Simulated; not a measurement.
Values are calculated unless marked as measured or tabulated.
All-electron atom: Cr in [Ar] 3d5.25 4s0.75 (fractional occupations, a model configuration). Code: a radial shooting solver on a logarithmic mesh with Libxc functionals. Model: Dirac Kohn-Sham, LDA (Slater exchange, Perdew-Wang correlation), spin-unpolarised, spherical densities, point nucleus; open shells are shared between the two j in proportion to 2j + 1.

X-ray form factor f0, the Fourier transform of the density (f0(0) = 24):

sin(theta)/lambda (1/angstrom)  f0 (electrons)
0.05                                    23.338
0.1                                     21.781
0.15                                    19.971
0.2                                     18.187
0.25                                    16.498
0.3                                     14.929
0.4                                     12.240
0.5                                     10.214
0.6                                      8.789
0.8                                      7.126
1                                        6.161
1.25                                     5.159
1.5                                      4.214
2                                        2.727

Timing: the run behind this took 0.14 s (wall time) on one thread (processor not recorded).
